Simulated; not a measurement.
`C[O][Zn][NH2]`. The species carries charge 0 and has multiplicity 1. Geometry: relaxed with PBE0-D4/def2-TZVP. It is one conformer, not always the lowest.

```xyz
9

C    -1.517    0.051   -1.213
O    -0.737   -0.827   -0.454
Zn    0.637   -0.387    0.567
N     2.061   -0.195    1.667
H    -2.031    0.805   -0.600
H    -2.289   -0.525   -1.736
H    -0.937    0.587   -1.978
H     1.903    0.345    2.508
H     2.910    0.147    1.238
```

Question: What is the dipole moment at B3LYP/def2-TZVPP? (An estimate is asked.)

Answer: Computed: 2.13 D, with components (0.69, 2.00, 0.24) D in this frame, pointing from negative to positive charge.

Question: And with PBE, r2SCAN, ωB97M-V? (Best estimate.)

Answer: the program gave: PBE 2.01 D, r2SCAN 2.06 D, ωB97M-V 2.18 D.

Question: Give the Mulliken charges with B3LYP, ωB97M-V, PBE in def2-TZVPP. (Estimate.)

Answer: The calculation gave: 
| atom | B3LYP | ωB97M-V | PBE |
| --- | --- | --- | --- |
| C1 | -0.07 | -0.13 | -0.09 |
| O2 | -0.48 | -0.49 | -0.40 |
| Zn3 | 0.46 | 0.50 | 0.34 |
| N4 | -0.42 | -0.40 | -0.39 |
| H5 | 0.08 | 0.10 | 0.08 |
| H6 | 0.09 | 0.11 | 0.09 |
| H7 | 0.08 | 0.10 | 0.08 |
| H8 | 0.13 | 0.11 | 0.14 |
| H9 | 0.13 | 0.11 | 0.14 |

B3LYP here is the variant with VWN-RPA as its local correlation; programs differ in this.

Wall times of runs on this molecule (9 atoms): PBE0-D4/def2-TZVPP single point, 0.9 s; B97M-V/def2-TZVPP single point, 2.2 s; wB97M-V/def2-TZVPP single point, 3.1 s; PBE0-D4/def2-TZVP relaxation, 14 s; PBE0-D4/def2-TZVP vibrational analysis, 45 s. They ran on 4 threads of AMD EPYC 9R45. The hosts were shared, and the program was a development build.
